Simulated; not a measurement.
Computed with an electronic-structure code on PBE0-D4/def2-TZVP structures; ΔE is electronic, products minus reactants. CBS: MP2 limit from def2 TZ/QZ plus the TZ coupled-cluster correction, frozen cores. This one scheme is used for every species, atoms too. Functionals use def2-TZVPP. B3LYP here is the variant with VWN-RPA as its local correlation; programs differ in this. No spin–orbit coupling; open shells (•) take unrestricted orbitals. Spin–orbit coupling would lower the free atoms: a little for C, S, Si.

Consider the atomization: `C=C1[SiH2][SiH2]S1` → 2 C• + 6 H• + S• + 2 Si•.

```tsv
level	ΔE (kJ/mol)
PBE0-D4	3908.2
B3LYP-D4	3883.4
PBE	3924.6
r2SCAN	3904.4
PBE0	3879.8
B3LYP	3829.0
MP2/def2-QZVPP	3889.2
SCS-MP2/def2-QZVPP	3887.3
```

Q: What does CCSD(T)/CBS give? (An estimate is asked.)

A: the program gave: +3889.5 kJ/mol. The listed levels differ from it by 18.7, -6.1, 35.1, 14.9, -9.7, -60.5, -0.3, -2.2 kJ/mol.

Largest T1 diagnostic among the species: 0.014.

In def2-TZVPP, CCSD(T) changes the Hartree–Fock value by +929.6 kJ/mol (the triples alone add +67.1 kJ/mol) and MP2 changes it by +975.2 kJ/mol; breaking electron pairs costs correlation energy, which Hartree–Fock lacks. The D4 term adds +54.4 kJ/mol with B3LYP and +28.4 kJ/mol with PBE0; it sums over pairs of atoms, weighted by their polarisabilities, and B3LYP, whose exchange is more repulsive, gets the larger term. From PBE to PBE0 (25 % exact exchange), in def2-TZVPP and without D4, ΔE moves by −44.8 kJ/mol: exact exchange takes away binding that semilocal exchange gives to molecules.

For atomizations the MP2-based limit and the directly extrapolated one differ by several kJ/mol either way, and by 10 to 25 for some Ge, Se and Sn compounds, so smaller differences from it don't rank the levels.

Wall-clock times of runs on species here (11 atoms): PBE0-D4/def2-TZVPP single point, 4.1 s; B3LYP-D4/def2-TZVPP single point, 7 s; MP2/def2-QZVPP single point, 32 s; PBE0-D4/def2-TZVP relaxation, 66 s; CCSD(T)/def2-TZVPP single point, 2.8 min. They ran on 4 threads of Arm Neoverse V1. The hosts were shared, and the program was a development build.
